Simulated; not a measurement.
Consider the formal exchange of groups at the Al–Te bond: `CB[Te][AlH2]` + `CCF` → `C[CH](F)[AlH2]` + `CB[TeH]`.

Isolated molecules relaxed with PBE0-D4/def2-TZVP; ΔE leaves out vibrations. CCSD(T)/CBS is the MP2 limit (def2-TZVPP, def2-QZVPP) plus CCSD(T) − MP2 in def2-TZVPP, frozen cores. Functionals use def2-TZVPP. B3LYP here is the variant with VWN-RPA as its local correlation; programs differ in this. HSE06 is defined as in plane-wave codes. Elements past krypton have def2 core potentials. For Te outer-core shells are correlated without core-valence functions, which leaves a few kJ/mol of doubt a bond. One conformer a species, not always the lowest.

```tsv
level	ΔE (kJ/mol)	difference from CCSD(T)/CBS
PBE-D4	138.5	-7.4
B97M-V	134.2	-11.7
BHLYP-D4	148.7	2.8
ωB97M-V	137.8	-8.1
PBE	137.3	-8.6
revPBE	136.4	-9.5
PBE0	145.6	-0.3
B3LYP	136.3	-9.6
r2SCAN0	149.3	3.4
HSE06	145.9	0.0
LC-ωPBE	139.3	-6.6
HF/def2-SVP	157.0	11.1
CCSD(T)/def2-SVP	143.8	-2.1
CCSD(T)/def2-TZVPP	143.7	-2.2
MP2/CBS(def2)	155.7	9.8
CCSD/CBS(def2)	146.0	0.1
CCSD(T)/CBS	145.9	0
```

Largest T1 diagnostic among the species: 0.013.

From r2SCAN to r2SCAN0 (25 % exact exchange), in def2-TZVPP and without D4, ΔE moves by +6.5 kJ/mol. Leaving LDA and LC-ωPBE aside and taking each functional with its dispersion term where it has one, the values, not all of them listed here, spread over 22.6 kJ/mol, from BLYP-D4 to PBE-QIDH.

CCSD(T)/CBS has its own doubt, a few kJ/mol and more with outer-core shells, so smaller differences from it don't rank the levels.

Wall times of runs on species here (8 to 10 atoms): BLYP-D4/def2-TZVPP single point (4 runs), 1.3 to 2.7 s each; LC-wPBE/def2-TZVPP single point (3 runs), 2.5 to 3.4 s each; wB97M-V/def2-TZVPP single point (4 runs), 6.5 to 14 s each; PBE0-D4/def2-TZVP vibrational analysis (4 runs), 30 s to 2.7 min each. They ran on 2 to 4 threads of Arm Neoverse V1 or Intel Xeon 6975P-C (where recorded). Some hosts were shared with other jobs. The program was a development build.
